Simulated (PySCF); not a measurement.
Isomers of C8H10OS, one GFN2-xTB conformer each. Single-point energies are computed at PBE0/pcSseg-1 (PySCF, gas phase, no added dispersion term), electronic only.

| SMILES | GFN2-xTB relative energy (kcal/mol) |
| --- | --- |
| Cc1ccc([S@@](C)=O)cc1 | 9.5 |
| C[S@@](=O)Cc1ccccc1 | 11.0 |
| COc1cccc(SC)c1 | 0.0 |
| C[S@@](=O)[C@H]1[C@H]2C=C[C@@H]1C=C2 | 41.9 |

Conformers: `[CH3:1][c:2]1[cH:3][cH:4][c:5]([S@@:6]([CH3:7])=[O:8])[cH:9][cH:10]1` with C4–C5–S6–C7 -102°; `[CH3:1][S@@:2](=[O:3])[CH2:4][c:5]1[cH:6][cH:7][cH:8][cH:9][cH:10]1` with C1–S2–C4–C5 64°, S2–C4–C5–C6 -114°; `[CH3:1][O:2][c:3]1[cH:4][cH:5][cH:6][c:7]([S:8][CH3:9])[cH:10]1` with C1–O2–C3–C4 179°, C6–C7–S8–C9 6°; `[CH3:1][S@@:2](=[O:3])[C@H:4]1[C@H:5]2[CH:6]=[CH:7][C@@H:8]1[CH:9]=[CH:10]2` with C1–S2–C4–C5 77°.

Question: What does PBE0/pcSseg-1 give for the same structures?

Answer: 
| SMILES | PBE0/pcSseg-1 E (Eh) | PBE0/pcSseg-1 (kcal/mol) | GFN2-xTB (kcal/mol) | point group |
| --- | --- | --- | --- | --- |
| COc1cccc(SC)c1 | -783.61572 | 0.0 | 0.0 | near Cs |
| Cc1ccc([S@@](C)=O)cc1 | -783.58277 | 20.7 | 9.5 | C1 |
| C[S@@](=O)Cc1ccccc1 | -783.58120 | 21.7 | 11.0 | C1 |
| C[S@@](=O)[C@H]1[C@H]2C=C[C@@H]1C=C2 | -783.50116 | 71.9 | 41.9 | C1 |

Both levels put the same isomer lowest; measured from each level's own lowest isomer, the values differ by up to 30.0 kcal/mol (C[S@@](=O)[C@H]1[C@H]2C=C[C@@H]1C=C2: 41.9 against 71.9). As drawn, the lowest has an aromatic ring, which the highest lacks; the highest has an S=O bond and a C=C bond outside aromatic rings, which the lowest lacks. Neighbours under 2.5 kcal/mol apart (Cc1ccc([S@@](C)=O)cc1 and C[S@@](=O)Cc1ccccc1) can change places with a better method, another conformer or zero-point energy.

Question: Which frontier levels, dipoles and rotational constants go with these structures?

Answer: 
```json
{"SMILES": "COc1cccc(SC)c1", "HOMO (eV, PBE0/pcSseg-1)": "-5.99", "LUMO (eV)": "-0.17", "dipole (D)": "0.74", "A, B, C (MHz)": "2222, 700.3, 536.5"}
{"SMILES": "Cc1ccc([S@@](C)=O)cc1", "HOMO (eV, PBE0/pcSseg-1)": "-6.62", "LUMO (eV)": "-0.67", "dipole (D)": "4.07", "A, B, C (MHz)": "3055, 645.9, 583.4"}
{"SMILES": "C[S@@](=O)Cc1ccccc1", "HOMO (eV, PBE0/pcSseg-1)": "-6.57", "LUMO (eV)": "-0.75", "dipole (D)": "3.97", "A, B, C (MHz)": "2841, 652.7, 615.9"}
{"SMILES": "C[S@@](=O)[C@H]1[C@H]2C=C[C@@H]1C=C2", "HOMO (eV, PBE0/pcSseg-1)": "-6.29", "LUMO (eV)": "-0.78", "dipole (D)": "3.87", "A, B, C (MHz)": "2358, 950.5, 887.0"}
```

Run times: 4 timed runs behind this (PBE0/pcSseg-1 NMR shielding; inputs of 20 atoms) took 38 to 54 s of wall time each, on one thread of Arm Neoverse V1 or Arm Neoverse V2 (where recorded). Some hosts were shared, so the times are rough.
